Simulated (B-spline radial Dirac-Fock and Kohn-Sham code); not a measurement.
# Scattering functions of Lr⁹²⁺

System: the Lr⁹²⁺ ion in the configuration 1s2 2s2 2p6 3s1.

Input file task.json (cfg lists n, l and occupation; rrms is the nuclear radius in fm):

```json
{"items": [{
  "Z": 103,
  "q": 92,
  "cfg": [[1, 0, 2], [2, 0, 2], [2, 1, 6], [3, 0, 1]],
  "A": 266,
  "rrms": 5.9465,
  "do": ["scatter"],
  "s": [0.0, 0.05, 0.1, 0.15, 0.2, 0.25, 0.3, 0.35, 0.4, 0.45, 0.5, 0.6, 0.7, 0.8, 0.9, 1.0, 1.1, 1.2, 1.4, 1.6, 1.8, 2.0, 2.5, 3.0, 3.5, 4.0, 5.0, 6.0],
  "pz": [0, 0.1, 0.2, 0.3, 0.4, 0.5, 0.6, 0.8, 1.0, 1.2, 1.4, 1.6, 1.8, 2.0, 2.5, 3.0, 4.0, 5.0, 7.0, 10.0, 15.0, 20.0, 30.0, 40.0, 60.0, 100.0],
  "hv_scatter": [1000, 8047.8, 10000, 17479.3, 20000, 50000, 100000, 200000]
}]}
```

Launch: `python xray_run.py task.json out`

The computed values come from a radial atomic solver: configuration-average Dirac-Fock orbitals. f₀ is the Fourier transform of the spherical electron density, S the Waller-Hartree incoherent function, and s = sin θ/λ. The electron scattering factor follows from the Mott-Bethe formula f_e = 0.023934 Å⁻¹·(Z − f₀)/s².

```csv
s (Å⁻¹),f₀,S,f_e (Å)
0,11.000,0.000,–
0.05,10.999,0.001,880.778
0.1,10.997,0.004,220.199
0.15,10.994,0.009,97.870
0.2,10.989,0.016,55.054
0.25,10.984,0.025,35.237
0.3,10.976,0.036,24.472
0.35,10.968,0.048,17.981
0.4,10.958,0.063,13.768
0.45,10.947,0.080,10.880
0.5,10.935,0.098,8.814
0.6,10.906,0.140,6.123
0.7,10.873,0.189,4.500
0.8,10.834,0.245,3.447
0.9,10.791,0.306,2.725
1,10.744,0.374,2.208
1.1,10.692,0.446,1.826
1.2,10.635,0.524,1.535
1.4,10.511,0.691,1.129
1.6,10.371,0.872,0.866
1.8,10.217,1.064,0.685
2,10.052,1.262,0.556
2.5,9.598,1.770,0.358
3,9.105,2.276,0.250
3.5,8.593,2.769,0.184
4,8.080,3.247,0.142
5,7.088,4.168,0.092
6,6.177,5.034,0.064
```

f₀ starts at the number of electrons, 11. The sum of ⟨r²⟩ over the electrons is 0.03573 bohr². For an ion f_e diverges as s goes to zero, because of the net charge.
